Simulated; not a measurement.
The gradient vanishes at this geometry of C2H4Ge (drawn as [CH]1=[CH][GeH2]1) (point group C2v).

```xyz
7

C     -0.6970    -0.8216     0.0000
C      0.6970    -0.8216     0.0000
Ge     0.0000     0.9756     0.0000
H     -1.3850    -1.6889     0.0000
H      1.3850    -1.6889     0.0000
H     -1.2212     2.0227     0.0000
H      1.2212     2.0227     0.0000
```
Charge 0, spin multiplicity 1.

Q: Minimum or saddle, according to PBE/def2-TZVP, restricted?

A: First-order saddle, 1069i cm⁻¹. Vibrational wavenumbers (cm⁻¹): 1069i, 130, 468, 623, 624, 664 (the lowest ones). The lowest imaginary mode moves mainly H7, H6. Stepping along it and relaxing lowers the energy by 2.40 eV: the bonds are kept (that point against this one: Ge–H 1.54 against 1.61 Å; C–C 1.33 against 1.39 Å; sorted bond angles differing by up to 32°; C–C–Ge–H torsions 102° against 0/180°), and the point group is then C2v (minimum). The multiplicity was held at 1; other spin states were not compared, and one may lie lower.
